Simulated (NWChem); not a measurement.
CH$_{4}$BF$_{3}$O; SMILES of its parts CO.FB(F)F

```xyz
10

B     -0.0917     0.6375    -0.0010
F      0.9603     1.4602     0.2130
F     -1.1037     0.6858     0.8866
F     -0.4654     0.5001    -1.2983
C     -0.0734    -2.0363    -0.0488
O      0.6318    -0.8595     0.3453
H     -0.1863    -2.0788    -1.1410
H     -1.0612    -1.9679     0.4208
H      0.4547    -2.9208     0.3314
H      1.5328    -0.8397    -0.0056
```
Atoms are numbered in this order, from 1.

Program: NWChem. Pople sets run with spherical d functions. Structure relaxed at the PBE0/def2-SVP level. Vzz is the largest principal value of the second derivative of the potential at the nucleus (NWChem prints the opposite sign); η is the asymmetry. Non-relativistic.

For level PBE/6-31G*:

- Vzz B1 (a.u.): 0.160
- Vzz O6 (a.u.): -1.688

### Question
How do the values read with level PBE0/cc-pVTZ instead?

### Answer
The vzz B1 (a.u.) comes out as 0.200. The vzz O6 (a.u.) is -1.745.
